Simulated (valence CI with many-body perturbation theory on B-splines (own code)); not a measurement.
## Og35+: electric-dipole lines

Computed by configuration interaction combined with many-body perturbation theory (CI+MBPT): five valence electrons over a frozen Dirac-Fock core [Xe] 4f14 5d10, radial functions for each j: 7 s, 7 p, 7 d, 7 f, 4 g, 2 h, with the one-electron correlation potential Σ1 (screened to all orders), the two-electron term Σ2, the three-electron term Σ3, Breit, model QED; selected single and double excitations, second order for the rest, scaled by the run's own slope (own B-spline code, finite nucleus).

The last digits are not significant, and no measured levels were compared; by estimate large intervals hold to a few tenths of a per cent, small ones and those within an open d or f shell to about a per cent. Core correlation moves these levels by up to 20000 cm⁻¹, and in measured spectra 5 to 20 % of such shifts remained as error; rates that hang on mixing are uncertain with them. Among the levels kept, up to 370 cm⁻¹ of a level comes from second order outside the variational space, and about a tenth of that is noise between levels of different J, which matters for small intervals. The start configuration was taken from a lighter ion of the sequence.

Lines 101 to 127 of 127 in falling wavelength, among levels below 229130 cm⁻¹, chosen from the strongest by gf and those to the six lowest levels. Wavelengths and rates use the calculated energies. Electric multipoles are in the length gauge, E1 and E2 with the static RPA response of the core. Weak lines are less certain than strong ones. Lines between different terms over intervals too small for the method are left out, as are lines whose strength nearly cancels. The highest levels of a list are the least certain.

Levels are named by their leading jj configuration (3d3/2^4 stands for four electrons in 3d with j = 3/2), which in mixed levels can hold well under half, so a name can repeat and another be missing. Letters in brackets count levels of one name in rising energy.

| λ vac (nm) | Upper | Lower | A (s⁻¹) | S (a.u.) with core polarisation | S without |
| --- | --- | --- | --- | --- | --- |
| 109.1 | (5f5/2^3 5f7/2 6s) J=9/2 | (5f5/2^4 5f7/2) J=7/2 [b] | 4.65e+01 | 2.98e-07 | 5.83e-07 |
| 103.7 | (5f5/2^3 5f7/2^2) J=9/2 [d] | (5f5/2^4 6s) J=7/2 | 7.73e+03 | 4.26e-05 | 6.36e-05 |
| 103.5 | (5f5/2^3 5f7/2 6s) J=11/2 | (5f5/2^4 5f7/2) J=13/2 | 1.67e+03 | 1.09e-05 | 1.67e-05 |
| 102.1 | (5f5/2^3 5f7/2^2) J=5/2 [c] | (5f5/2^4 6s) J=7/2 | 1.80e+03 | 5.68e-06 | 8.41e-06 |
| 100.0 | (5f5/2^3 5f7/2 6s) J=9/2 | (5f5/2^4 5f7/2) J=11/2 [a] | 2.93e+04 | 1.45e-04 | 2.14e-04 |
| 99.80 | (5f5/2^3 5f7/2 6s) J=11/2 | (5f5/2^4 5f7/2) J=11/2 [a] | 1.33e+03 | 7.82e-06 | 1.16e-05 |
| 97.80 | (5f5/2^3 5f7/2 6s) J=7/2 | (5f5/2^4 5f7/2) J=7/2 [b] | 1.32e+03 | 4.87e-06 | 7.05e-06 |
| 95.72 | (5f5/2^4 6s) J=1/2 | (5f5/2^4 5f7/2) J=1/2 | 5.98e+02 | 5.18e-07 | 6.03e-07 |
| 95.71 | (5f5/2^3 5f7/2^2) J=7/2 [c] | (5f5/2^4 6s) J=7/2 | 8.60e+03 | 2.98e-05 | 4.44e-05 |
| 95.56 | (5f5/2^3 5f7/2^2) J=5/2 [d] | (5f5/2^4 6s) J=7/2 | 1.68e+03 | 4.35e-06 | 6.22e-06 |
| 94.30 | (5f5/2^3 5f7/2 6s) J=9/2 | (5f5/2^4 5f7/2) J=9/2 [a] | 2.88e+03 | 1.19e-05 | 1.83e-05 |
| 94.10 | (5f5/2^3 5f7/2 6s) J=11/2 | (5f5/2^4 5f7/2) J=9/2 [a] | 5.94e+03 | 2.93e-05 | 4.19e-05 |
| 88.62 | (5f5/2^4 6s) J=1/2 | (5f5/2^4 5f7/2) J=3/2 [a] | 1.21e+02 | 8.30e-08 | 1.65e-07 |
| 85.74 | (5f5/2^3 5f7/2 6s) J=7/2 | (5f5/2^4 5f7/2) J=9/2 [a] | 4.47e+04 | 1.11e-04 | 1.64e-04 |
| 81.86 | (5f5/2^3 5f7/2 6s) J=1/2 | (5f5/2^4 5f7/2) J=1/2 | 1.46e+04 | 7.89e-06 | 1.11e-05 |
| 81.71 | (5f5/2^4 6s) J=7/2 | (5f5/2^5) J=5/2 | 5.75e+03 | 1.24e-05 | 1.79e-05 |
| 77.61 | (5f5/2^3 5f7/2 6s) J=3/2 | (5f5/2^4 5f7/2) J=1/2 | 3.40e+04 | 3.13e-05 | 4.48e-05 |
| 76.62 | (5f5/2^3 5f7/2 6s) J=1/2 | (5f5/2^4 5f7/2) J=3/2 [a] | 1.65e+03 | 7.34e-07 | 9.54e-07 |
| 76.35 | (5f5/2^3 5f7/2 6s) J=9/2 | (5f5/2^4 5f7/2) J=7/2 [a] | 1.03e+04 | 2.25e-05 | 3.26e-05 |
| 73.50 | (5f5/2^3 5f7/2 6s) J=7/2 | (5f5/2^4 5f7/2) J=5/2 [a] | 1.34e+03 | 2.10e-06 | 3.26e-06 |
| 72.88 | (5f5/2^3 5f7/2 6s) J=3/2 | (5f5/2^4 5f7/2) J=3/2 [a] | 9.48e+02 | 7.24e-07 | 9.12e-07 |
| 70.97 | (5f5/2^3 5f7/2 6s) J=3/2 | (5f5/2^4 5f7/2) J=5/2 [a] | 1.88e+04 | 1.33e-05 | 1.99e-05 |
| 70.64 | (5f5/2^3 5f7/2 6s) J=7/2 | (5f5/2^4 5f7/2) J=7/2 [a] | 1.25e+04 | 1.74e-05 | 2.65e-05 |
| 66.84 | (5f5/2^4 6s) J=3/2 | (5f5/2^5) J=5/2 | 2.60e+05 | 1.54e-04 | 2.31e-04 |
| 64.34 | (5f5/2^4 6s) J=5/2 | (5f5/2^5) J=5/2 | 1.67e+05 | 1.31e-04 | 1.92e-04 |
| 44.89 | (5f5/2^3 5f7/2 6s) J=7/2 | (5f5/2^5) J=5/2 | 2.01e+04 | 7.17e-06 | 1.06e-05 |
| 43.94 | (5f5/2^3 5f7/2 6s) J=3/2 | (5f5/2^5) J=5/2 | 2.48e+05 | 4.15e-05 | 6.14e-05 |

Run time: the calculation behind this took 22 min of wall time on one thread of Intel Xeon at 2.3 GHz. The host was shared, so the time is rough.
